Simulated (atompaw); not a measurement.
# PBEsol PAW (atompaw) dataset for Nd, scalar-relativistic all-electron reference.

```
Element                 : neodymium
Generator               : atompaw 4.2.0.5
Type                    : PAW
Functional              : PBEsol
Relativity              : scalar-relativistic
Frozen core             : [Kr]
Valence charge          : 24
Reference configuration : 4d10 4f4 5s2 5p6 5d0 6s0 6p0 (charge +2)
Partial waves           : 5s (bound): rc 2.25 bohr; 6s (bound, empty): rc 2.80 bohr; 5p (bound): rc 2.70 bohr; 6p (bound, empty): rc 2.80 bohr; 4d (bound): rc 1.15 bohr; 5d (bound, empty): rc 1.00 bohr; 4f (bound): rc 0.80 bohr; 4f channel at 0.6 Ry: rc 0.80 bohr
Local potential         : bessel scheme, radius 2.05 bohr
Core correction         : smooth core density matched at 2.25 bohr
Augmentation charge     : sinc compensation charge, radius 2.55 bohr; PAW radius 2.80 bohr; waves and projectors: custom polynom2 7 10 vanderbiltortho
```

All-electron outer shells of the reference configuration (PBEsol, scalar-relativistic, ld1.x):

```csv
shell,level (eV),outermost node (bohr),outermost maximum (bohr)
4s,-315.28,0.31,0.57
4p,-238.49,0.32,0.59
4d,-129.39,0.29,0.62
5s,-53.46,0.72,1.32
5p,-35.00,0.77,1.50
4f,-14.60,–,0.67
5d,-13.51,0.88,2.10
6s,-13.23,1.75,3.34
6p,-9.48,2.05,4.03
```

Question: Does the generator finish with these settings?

Answer: No. atompaw 4.2.0.5 stopped with "atompaw: The overlap operator has at least one negative eigenvalue!": the overlap operator built from these waves and projectors is not positive definite.

Run time: the atompaw run behind this lasted 14 s of wall time on one thread (processor not recorded).
